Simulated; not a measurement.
Reactions of C2H7AlO2, SMILES `C[O][Al]([CH3])[OH]`.

Calculated with an electronic-structure code (gas phase, PBE0-D4/def2-TZVP geometries, no zero-point term in ΔE). CBS: MP2 limit from def2 TZ/QZ plus the TZ coupled-cluster correction, frozen cores. This one scheme is used for every species, atoms too. DFT in def2-TZVPP. Open shells (•) are unrestricted, without spin–orbit coupling. Spin–orbit coupling would lower the free atoms: a little for Al, C, O. For Ga, Se outer-core shells are correlated without core-valence functions, so the limit isn't a true one: a few kJ/mol of doubt a bond, and 10 to 20 or more in all where bonds break to atoms. Scalar relativity is left out up to krypton. One conformer a species, not always the lowest. Close contacts that the SMILES don't draw, and that count in the energies: Ga···O 2.10 Å in `[CH3][Al]([OH])[Se][GaH2]`.

| reaction | ωB97M-V (kcal/mol) | HF/CBS(def2) (kcal/mol) | PBE0-D4 (kcal/mol) | B2PLYP (kcal/mol) | CCSD(T)/CBS(def2) (kcal/mol) |
| --- | --- | --- | --- | --- | --- |
| `C[O][Al]([CH3])[OH]` + H₂ → `[CH3][AlH][OH]` + CH₃OH | 28.0 | 25.3 | 26.6 | 28.3 | 28.5 |
| `C[O][Al]([CH3])[OH]` → Al• + 2 C• + 7 H• + 2 O• | 1105.2 | 812.1 | 1096.5 | 1092.5 | 1106.0 |
| `C[O][Al]([CH3])[OH]` + NH₃ → `[CH3][Al]([NH2])[OH]` + CH₃OH | 11.1 | 11.5 | 10.7 | 11.5 | 10.9 |
| `C[O][Al]([CH3])[OH]` + silanol → `C[O][Al]([OH])[O][SiH3]` + CH₄ | -37.1 | -43.4 | -36.1 | -39.0 | -38.3 |
| `C[O][Al]([CH3])[OH]` + `[GaH2][SeH]` → `[CH3][Al]([OH])[Se][GaH2]` + CH₃OH | -5.5 | -1.4 | -7.5 | -2.7 | -6.3 |
| `C[O][Al]([CH3])[OH]` + H₂O → `[CH3][Al]([OH])[OH]` + CH₃OH | -0.8 | -1.1 | -0.6 | -1.1 | -0.4 |
| `C[O][Al]([CH3])[OH]` + H₂S → `C[O][Al]([OH])[SH]` + CH₄ | -25.3 | -27.6 | -26.3 | -26.1 | -26.3 |
| `C[O][Al]([CH3])[OH]` → `C[O][Al][CH3]`• + `[OH]`• | 135.3 | 99.6 | 128.0 | 131.8 | 135.6 |
| `C[O][Al]([CH3])[OH]` → `[CH3][AlH][OH]` + `C=O` | 58.0 | 53.2 | 59.6 | 56.1 | 58.3 |
| `C[O][Al]([CH3])[OH]` + H–F → `[CH3][Al]([OH])[F]` + CH₃OH | -13.9 | -15.7 | -13.3 | -14.3 | -13.3 |

Largest T1 diagnostic: 0.018, for Al•.

Wall times of runs on species here (2 to 13 atoms): PBE0-D4/def2-TZVPP single point (20 runs), 0.05 to 7 s each on 2 to 4 threads, plus one NVIDIA H100 GPU for 2 of the runs; PBE0-D4/def2-TZVP vibrational analysis (20 runs), 0.15 s to 3.2 min each on 2 to 4 threads, plus one NVIDIA H100 GPU for 2 of the runs. They ran on various AMD EPYC and Arm Neoverse processors (where recorded). Some hosts and some GPUs were shared, and the program was a development build.
